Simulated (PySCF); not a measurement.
Isomers of C5H10GeO side by side.

PySCF, CAM-B3LYP/def2-SVPD, density fitting, gas phase; each molecule at its own PBE0-D3(BJ)/def2-SVP geometry, one conformer. Singlet excitations by full TDDFT with frozen cores, triplets by Tamm–Dancoff TDDFT and ionisation energies by ΔSCF, from the lowest of the holes tried. 

Torsions of the conformers computed, which needn't be the lowest (atom-mapped SMILES):
- `[GeH3:1][O:2][C@@:3]12[CH2:4][C@@H:5]([CH2:6]1)[CH2:7]2`: Ge1–O2–C3–C4 178°
- `[CH2:1]=[CH:2][CH2:3]/[CH:4]=[CH:5]/[O:6][GeH3:7]`: C1–C2–C3–C4 120°, C2–C3–C4–C5 -21°, C4–C5–O6–Ge7 0°
- `[CH2:1]=[CH:2][CH2:3]/[CH:4]=[CH:5]\[O:6][GeH3:7]`: C1–C2–C3–C4 135°, C2–C3–C4–C5 -104°, C4–C5–O6–Ge7 65°
- `[CH3:1][C:2]1=[CH:3][CH2:4][C@@H:5]1[O:6][GeH3:7]`: C4–C5–O6–Ge7 80°
- `[CH2:1]=[C:2]1[CH2:3][CH:4]([O:5][GeH3:6])[CH2:7]1`: C3–C4–O5–Ge6 179°

The conformers of `CO[C@@H]1C=C[CH2][GeH2]1` and `OC[C@H]1C=C[CH2][GeH2]1` aren't listed.

Reference: `[GeH3][O]C12CC(C1)C2`, with HOMO energy -8.95 eV, LUMO energy 0.84 eV, lowest singlet excitation 6.69 eV, lowest triplet excitation 6.36 eV, mean polarisability 87.9 au and vertical ionisation energy 9.55 eV.

Changes against it:

| molecule | Δ electronic energy (kcal/mol) | Δ HOMO energy (eV) | Δ LUMO energy (eV) | Δ lowest singlet excitation (eV) | Δ lowest triplet excitation (eV) | Δ mean polarisability (au) | Δ vertical ionisation energy (eV) |
| --- | --- | --- | --- | --- | --- | --- | --- |
| OC[C@H]1C=C[CH2][GeH2]1 | -27.8 | +0.70 | +0.08 | -0.09 | -2.12 | +3.7 | -0.59 |
| C=CC/C=C\[O][GeH3] | -16.2 | +1.01 | -0.22 | -0.91 | -2.19 | +6.6 | -0.91 |
| CC1=CC[C@@H]1[O][GeH3] | -15.3 | +0.73 | +0.02 | -0.29 | -2.14 | +4.5 | -0.60 |
| C=C1CC([O][GeH3])C1 | -16.5 | +0.54 | +0.04 | -0.04 | -2.13 | +6.1 | -0.36 |

Rows whose labels were lost:

```json
{"row": "P", "Δ electronic energy (kcal/mol)": "-17.4", "Δ HOMO energy (eV)": "+0.82", "Δ LUMO energy (eV)": "+0.28", "Δ lowest singlet excitation (eV)": "-0.51", "Δ lowest triplet excitation (eV)": "-2.07", "Δ mean polarisability (au)": "+5.1", "Δ vertical ionisation energy (eV)": "-0.77"}
{"row": "Q", "Δ electronic energy (kcal/mol)": "-18.1", "Δ HOMO energy (eV)": "+1.26", "Δ LUMO energy (eV)": "-0.10", "Δ lowest singlet excitation (eV)": "-1.03", "Δ lowest triplet excitation (eV)": "-2.16", "Δ mean polarisability (au)": "+8.8", "Δ vertical ionisation energy (eV)": "-1.19"}
```

Task: Which row belongs to which of `C=CC/C=C/[O][GeH3]` and `CO[C@@H]1C=C[CH2][GeH2]1`?

Result: P = `CO[C@@H]1C=C[CH2][GeH2]1` and Q = `C=CC/C=C/[O][GeH3]`. P and Q are told apart most clearly by the lowest singlet excitation (-0.51 against -1.03 eV).

Cost: 7 timed runs behind this (TDDFT CAM-B3LYP/def2-SVPD; inputs of 17 atoms) took 2.9 to 7.4 min of wall time each (median 4 min), on one thread of various Arm Neoverse processors. The hosts were shared with other jobs.
